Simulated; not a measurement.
Ideal-gas functions of FGeH$_{3}$S, SMILES `[F][GeH2][SH]` at 298.15 K and 1 bar, from a frequency run at PBE0-D4/def2-TZVP.

Molar mass 126.7 g/mol, point group C1 (symmetry number 1), electronic degeneracy 1, moments of inertia 40.505, 152.655, 183.068 u Å². Harmonic wavenumbers (cm⁻¹, unscaled): 173, 203, 424, 475, 662, 692, 769, 807, 848, 2181, 2201, 2716.

Use S(trans) = R[1.5 ln M + 2.5 ln T − 1.1517]; rotational temperatures θ = 24.2544 K / I; S(rot) = R[ln(√π/σ · √(T³/θAθBθC)) + 1.5]; for each mode x = 1.438777 ν̃/T, S = R[x/(eˣ − 1) − ln(1 − e⁻ˣ)] and H = RT x/(eˣ − 1); 1 cm⁻¹ = 0.0119627 kJ/mol; R = 8.31446 J/(mol·K).

Q: By hand: the entropy, in J/(mol·K).

A: Translation 169.2. Rotation: θ = 0.5988, 0.1589, 0.1325 K, giving 106.5. Vibration, mode by mode: 10.05, 8.81, 3.68, 3.03, 1.48, 1.32, 0.98, 0.84, 0.72, 0.00, 0.00, 0.00, in all 30.9. Electronic 0.0. Sum 306.6 J/(mol·K).

Q: By hand: H − E and G − E in kJ/mol, counted from the electronic energy.

A: Zero-point energy ½ × 12151 × 0.0119627 = 72.7; thermal vibration 5.7; translation, rotation and pV give 4 RT = 9.9. H − E = 88.3 kJ/mol, and G − E = 88.3 − 298.15 × 306.6/1000 = -3.1 kJ/mol.

Vibration gives 10 % of the entropy. The sum counts one conformer and one mirror image; others add a mixing term.

Wall-clock times of runs on this molecule (6 atoms): PBE0-D4/def2-TZVP relaxation, 16 s; PBE0-D4/def2-TZVP vibrational analysis, 48 s. They ran on 2 threads (processor not recorded). The program was a development build.
